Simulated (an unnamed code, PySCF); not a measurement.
B(Cl)3(OH2) (BCl3H2O), SMILES ClB(Cl)Cl.O (of its parts, which are bonded in the computed structure), neutral, multiplicity 1. Atoms are numbered in the order given.

```xyz
7

B     -0.0725     0.0398     0.0000
Cl     0.3881    -0.8347     1.5293
Cl     0.2458     1.8017     0.0000
Cl     0.3881    -0.8347    -1.5293
O     -1.7387    -0.1244     0.0000
H     -1.9624    -0.6516    -0.7875
H     -1.9624    -0.6516     0.7875
```

Geometry optimised at ωB97X-D3(BJ)/def2-SVP. The structure was generated by enumeration; whether it is a known compound was not checked.

Two levels are set side by side: PBE-D3(BJ)/def2-SVP (unnamed code) and ωB97X-D3(BJ)/def2-SVP (PySCF). Each level has its own optimised geometry; the coordinates shown are those of the second. Frequencies come from the Hessian of PySCF at each geometry. Differences are taken from unrounded values.

```csv
quantity,ωB97X-D3(BJ),PBE-D3(BJ),PBE-D3(BJ) minus ωB97X-D3(BJ)
mean bond length (Å),1.509,1.522,0.013
bond B1–Cl2 (Å),1.821,1.838,0.017
bond B1–Cl3 (Å),1.790,1.795,0.005
bond B1–Cl4 (Å),1.821,1.838,0.017
bond B1–O5 (Å),1.674,1.690,0.016
bond O5–H6 (Å),0.974,0.987,0.013
bond O5–H7 (Å),0.974,0.987,0.013
highest harmonic wavenumber (cm⁻¹),3824,3605,-219
mean harmonic wavenumber (cm⁻¹),997,951,-46
zero-point energy (kcal/mol),21.38,20.39,-0.98
```

GGA bonds tend to be longer and softer than those of functionals with exact exchange. Differences between two approximate levels are no errors against the true value.
